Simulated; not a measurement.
Start from `F/C=[C](/[AlH2])[SiH3]` and change one atom or group to get `F/C=C(\[SiH3])S`.

PBE0-D4/def2-TZVP geometries, multiplicity 1. Each molecule was computed in one conformer, which needn't be the lowest.

```csv
property,`F/C=[C](/[AlH2])[SiH3]`
size of the dipole moment (ωB97M-V/def2-TZVPP) / D,1.05
LUMO energy (B3LYP/def2-TZVPP) / eV,-2.05
LUMO energy (PBE0/def2-TZVPP) / eV,-1.84
size of the dipole moment (B3LYP/def2-TZVPP) / D,1.00
HOMO energy (B3LYP/def2-TZVPP) / eV,-7.88
HOMO–LUMO gap (PBE0/def2-TZVPP) / eV,6.27
```

Problem. Give the same properties after the change, and the shifts. (An estimate is asked.)

Solution. The program gave:
```tsv
property	`F/C=C(\[SiH3])S`	shift
size of the dipole moment (ωB97M-V/def2-TZVPP) / D	1.23	0.18
LUMO energy (B3LYP/def2-TZVPP) / eV	-0.79	1.26
LUMO energy (PBE0/def2-TZVPP) / eV	-0.59	1.25
size of the dipole moment (B3LYP/def2-TZVPP) / D	1.22	0.22
HOMO energy (B3LYP/def2-TZVPP) / eV	-6.36	1.52
HOMO–LUMO gap (PBE0/def2-TZVPP) / eV	5.99	-0.28
```

With PBE0 the HOMO rises by 1.54 eV and the LUMO rises by 1.25 eV, so the gap narrows by about 0.29 eV. PBE moves the HOMO by 1.52 eV and ωB97M-V by 1.59 eV. Dipoles are sizes alone; their direction can turn.

Positive LUMOs are unbound, so they and the gaps depend on the basis.

B3LYP here is the variant with VWN-RPA as its local correlation; programs differ in this.

Wall-clock times of runs on species here (10 to 11 atoms): PBE0-D4/def2-TZVPP single point (2 runs), 2.6 s each; B97M-V/def2-TZVPP single point, 7 s; PBE0-D4/def2-TZVP relaxation (2 runs), 21 to 24 s each; PBE0-D4/def2-TZVP vibrational analysis, 2.7 min. They ran on 4 threads of Arm Neoverse V2 or Intel Xeon Platinum 8375C. The hosts were shared, so the times are rough. The program was a development build.
